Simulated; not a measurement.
Input:

Input:
```yaml
crystal:
  periodic: [false, false, false]
  atoms:
    - {symbol: Sc, position_ang: [-0.79306753, -0.57556806, -0.60354645]}
    - {symbol: I, position_ang: [-0.01484598, 1.77770537, -1.24102300]}
    - {symbol: I, position_ang: [0.32908028, -1.54965011, 1.48016405]}
basis:
  gaussian:
    orbitals: STO-3G
total_charge: 1
magnetization: {spin_polarized: false}
correlation: {method: ccsd_t, electrons: outside_noble_gas}
```

Q: Which total energy does the run end on?

A: -14453.65621 Eh (CCSD(T)/STO-3G). The basis has 72 functions.

The spin state was set by rule; other spins were not relaxed.
